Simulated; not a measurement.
```yaml
crystal:
  periodic: [false, false, false]
  atoms:
    - {symbol: Si, position_ang: [-1.203106, 0.234044, -0.372546]}
    - {symbol: C, position_ang: [0.531490, 0.641767, 0.215198]}
    - {symbol: N, position_ang: [1.215128, -0.611574, 0.471075]}
    - {symbol: In, position_ang: [1.028936, -2.532004, -0.368723]}
    - {symbol: H, position_ang: [-1.905617, 1.367455, -1.035569]}
    - {symbol: H, position_ang: [-2.037632, -0.277523, 0.746802]}
    - {symbol: H, position_ang: [-1.082425, -0.880084, -1.370617]}
    - {symbol: H, position_ang: [0.434805, 1.259495, 1.120575]}
    - {symbol: H, position_ang: [1.982457, -0.482433, 1.121477]}
    - {symbol: H, position_ang: [1.035964, 1.280846, -0.527682]}
basis:
  gaussian: {orbitals: x2c-TZVPPall}
hamiltonian: {xc: {name: r2SCAN}, dispersion: rvv10}
```

```sh
$ dft run in.yaml --threads 4 --pin off --events-out ev --progress --plain --max-ram 10444MiB
```

Output, abridged:

```
Functional definition: r2SCAN+rVV10
1544 factors; their error is unknown
mean field evaluation 1: about -170534.5226 eV, gradient 7.7e1 eV
mean field evaluation 2: about -170382.5714 eV, gradient 2.1e2 eV
mean field evaluation 4: about -170547.3373 eV, gradient 1.6e1 eV
mean field evaluation 8: about -170547.8700 eV, gradient 1.5e-1 eV
mean field evaluation 16: about -170547.8486 eV, gradient 1.3e-3 eV
mean field -170547.84856711 eV, -6267.5178333574 hartree, gradient 4.7e-5 eV, S^2 0.000000; 0 other end points of the search recorded, 0 dependent functions left out
reference -170547.84858053 eV, -6267.5178338508 hartree; 41, 41 occupied and 207, 207 virtual orbitals, 1544 factors
Total energy: -170547.84858053 eV, -6267.5178338508 hartree
Relativity: scalar
```

It took 8.5 s on 4 threads of an Arm Neoverse V1 on a shared host, with 0.41 GiB of host memory at the peak.
